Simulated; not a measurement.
Fm+, 99 electrons, occupied as [Rn] 5f12 7s1 (the NIST ground configuration).

All-electron calculation, Dirac Kohn-Sham, exchange-only LDA, spin-unpolarised, spherical densities, finite nucleus; open shells fill j = l - 1/2 first; Fermi nuclear charge, rms radius 5.89 fm (estimated from 0.836 A^(1/3) + 0.57 fm). Program: a radial shooting solver on a logarithmic mesh with Libxc functionals.

Energy parts (eV):
part                   energy
total              -948406.64
kinetic            1220379.43
electron-nucleus  -2503405.99
Hartree             349119.29
exchange            -14499.37

Orbitals (lengths in bohr, moments of r in powers of bohr; r(max) is where P^2 peaks; r(90%) holds 90 % of the orbital's charge):
orbital  occ.  eigenvalue (eV)      <r>  r(90%)    r(max)
1s1/2       2        -142039.1  0.01202  0.0225  0.006928
2s1/2       2        -27412.15  0.04951  0.0789   0.04257
2p1/2       2        -26560.39  0.03952  0.0677   0.02952
2p3/2       4        -20720.46  0.05090  0.0828   0.03956
3s1/2       2        -7100.465   0.1295   0.192    0.1208
3p1/2       2        -6699.948   0.1209   0.184    0.1111
3p3/2       4        -5325.428   0.1412   0.212    0.1308
3d3/2       4        -4690.711   0.1211   0.188   0.09982
3d5/2       6        -4426.363   0.1270   0.196    0.1049
4s1/2       2        -1894.549   0.2794   0.400    0.2677
4p1/2       2        -1707.330   0.2761   0.401    0.2627
4p3/2       4        -1333.985   0.3150   0.454    0.3001
4d3/2       4        -1036.999   0.3086   0.456    0.2865
4d5/2       6        -970.6977   0.3197   0.472    0.2969
4f5/2       6        -578.9211   0.3023   0.464    0.2474
4f7/2       8        -560.5033   0.3076   0.472    0.2518
5s1/2       2        -438.6663   0.5673   0.800    0.5441
5p1/2       2        -360.9392   0.5838   0.830    0.5546
5p3/2       4        -263.6551   0.6659   0.947    0.6292
5d3/2       4        -149.6532   0.7281    1.06    0.6658
5d5/2       6        -135.2854   0.7564    1.10    0.6893
5f5/2       6         -11.4216    1.105    1.79    0.8191
5f7/2       6          -9.4691    1.154    1.89    0.8372
6s1/2       2         -65.0967    1.257    1.79     1.143
6p1/2       2         -42.0555    1.403    2.03     1.238
6p3/2       4         -27.4152    1.697    2.48     1.463
7s1/2       1          -8.9251    3.529    5.14     3.043

The highest occupied level is 7s1/2 at -8.925 eV. Summed over all electrons, <r^2> = 67.96 bohr^2, which gives a Langevin (diamagnetic) susceptibility term of -53.8 x 10^-6 cm^3/mol. The electron density at the nucleus is 1.212e+07 e/bohr^3. For comparison, the ionisation energy in NIST's Atomic Spectra Database is 12.4 eV (semi-empirical). In exact Kohn-Sham theory the highest level is minus the ionisation energy, but local and semilocal functionals leave it too shallow, through self-interaction and a potential that decays too fast; potentials with the right tail come closer. The density falls to 0.001 e/bohr^3 at r = 4.38 bohr.

Beside tabulated values, note that spin-unpolarised runs miss the spin-polarisation part of the exchange energy of open shells.

The run behind this needed 0.27 s of wall time on one thread (processor not recorded).
